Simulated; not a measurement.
The numbers below are computed, except where a source is named.
Ge V, configuration [Ar] 3d9.5 4s0.5 (fractional occupations, a model configuration). Code: a radial shooting solver on a logarithmic mesh with Libxc functionals. Model: Dirac Kohn-Sham, BLYP, spin-unpolarised, spherical densities, finite nucleus; open shells are shared between the two j in proportion to 2j + 1; Fermi nuclear charge, rms radius 4.0742 fm.

Unscreened Slater integrals over Kohn-Sham orbitals (cm^-1). Large and small components are both included. Empty in this configuration: 4p1/2.

\begin{tabular}{lr}
integral & value \\ \hline
F0(4s1/2,4s1/2) & 113130 \\
F0(4s1/2,3d5/2) & 142170 \\
G2(4s1/2,3d5/2) & 14992 \\
F0(4s1/2,3d3/2) & 142280 \\
G2(4s1/2,3d3/2) & 14826 \\
F0(4s1/2,3p3/2) & 143670 \\
G1(4s1/2,3p3/2) & 10632 \\
F0(4s1/2,4p1/2) & 106190 \\
G1(4s1/2,4p1/2) & 72065 \\
F0(3d5/2,3d5/2) & 286490 \\
F2(3d5/2,3d5/2) & 134880 \\
F4(3d5/2,3d5/2) & 84371 \\
F0(3d5/2,3d3/2) & 287360 \\
F2(3d5/2,3d3/2) & 135260 \\
G2(3d5/2,3d3/2) & 135050 \\
G4(3d5/2,3d3/2) & 84484 \\
F0(3d5/2,3p3/2) & 295310 \\
F2(3d5/2,3p3/2) & 140750 \\
G1(3d5/2,3p3/2) & 172000 \\
G3(3d5/2,3p3/2) & 105560 \\
F0(3d5/2,4p1/2) & 128480 \\
G3(3d5/2,4p1/2) & 10513 \\
F0(3d3/2,3d3/2) & 288240 \\
F2(3d3/2,3d3/2) & 135650 \\
F0(3d3/2,3p3/2) & 296210 \\
F2(3d3/2,3p3/2) & 141090 \\
G1(3d3/2,3p3/2) & 172200 \\
G3(3d3/2,3p3/2) & 105710 \\
F0(3d3/2,4p1/2) & 128570 \\
G1(3d3/2,4p1/2) & 11571 \\
F0(3p3/2,3p3/2) & 307200 \\
F2(3p3/2,3p3/2) & 153620 \\
F0(3p3/2,4p1/2) & 129640 \\
G2(3p3/2,4p1/2) & 8449.3 \\
F0(4p1/2,4p1/2) & 100590 \\
\end{tabular}

The run behind this took 0.09 s (wall time) on one thread (processor not recorded).
